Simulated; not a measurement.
`C[Si](O)(F)S` + `BOCO` → `C[SiH](F)S` + `OBOCO`  (redistribution)

Computed with an electronic-structure code on PBE0-D4/def2-TZVP structures; ΔE is electronic, products minus reactants. CBS: MP2 limit from def2 TZ/QZ plus the TZ coupled-cluster correction, frozen cores. DFT in def2-TZVPP. Each species was taken in one conformer, which may not be the lowest.

`C[Si](O)(F)S`:

```xyz
10

C    -1.128   -0.825   -0.450
Si    0.304    0.270   -0.061
O     1.474   -0.434    0.839
F     0.994    0.687   -1.446
S    -0.400    1.970    0.987
H    -1.894   -0.279   -1.006
H    -1.576   -1.213    0.467
H    -0.804   -1.671   -1.061
H     2.197   -0.853    0.368
H     0.834    2.348    1.362
```

`BOCO`:

Cartesian coordinates in Å:
```
B 0.676 0.109 1.418
O 0.357 -0.586 0.313
C -0.101 0.060 -0.860
O -1.466 -0.097 -1.011
H 0.625 1.310 1.408
H 1.016 -0.520 2.377
H 0.460 -0.381 -1.691
H 0.089 1.134 -0.797
H -1.656 -1.028 -1.157
```

`C[SiH](F)S`:

```xyz
9

C    -0.964    0.101   -0.639
Si    0.447    0.465    0.504
F    -0.117    0.395    2.001
S     2.074   -0.877    0.248
H    -0.643    0.182   -1.679
H    -1.348   -0.909   -0.475
H    -1.781    0.807   -0.469
H     1.034    1.811    0.314
H     1.298   -1.974    0.194
```

`OBOCO`:

```xyz
10

O     2.046    1.258   -0.217
B     0.971    0.480   -0.493
O    -0.089    0.578    0.348
C    -1.194   -0.277    0.196
O    -1.045   -1.442    0.936
H     2.750    1.155   -0.858
H     0.939   -0.253   -1.446
H    -1.305   -0.590   -0.845
H    -2.072    0.297    0.511
H    -1.001   -1.206    1.868
```

| level | ΔE (kcal/mol) |
| --- | --- |
| B2PLYP | -5.7 |
| r2SCAN | -6.1 |
| PBE0 | -7.0 |
| CCSD/CBS(def2) | -4.9 |

Problem. What does CCSD(T)/CBS give? (An estimate is asked.)

Solution. The program gave: -5.0 kcal/mol. The listed levels differ from it by -0.7, -1.1, -2.0, 0.1 kcal/mol.

Largest T1 diagnostic among the species: 0.013.

The D4 term adds +0.9 kcal/mol with B3LYP and +0.5 kcal/mol with PBE0; it sums over pairs of atoms, weighted by their polarisabilities, and B3LYP, whose exchange is more repulsive, gets the larger term.

CCSD(T)/CBS has its own doubt, a few kJ/mol and more with outer-core shells, so smaller differences from it don't rank the levels.

B3LYP here is the variant with VWN-RPA as its local correlation; programs differ in this.

Wall times of runs on species here (9 to 10 atoms): PBE0-D4/def2-TZVPP single point (4 runs), 1.1 to 3.1 s each; PBE0-D4/def2-TZVP relaxation (4 runs), 11 to 33 s each; CCSD(T)/def2-TZVPP single point (4 runs), 27 s to 2.5 min each; PBE0-D4/def2-TZVP vibrational analysis (3 runs), 81 s to 2.2 min each. They ran on 2 to 4 threads of various Arm Neoverse and Intel Xeon processors (where recorded). Some hosts were shared, and the program was a development build.
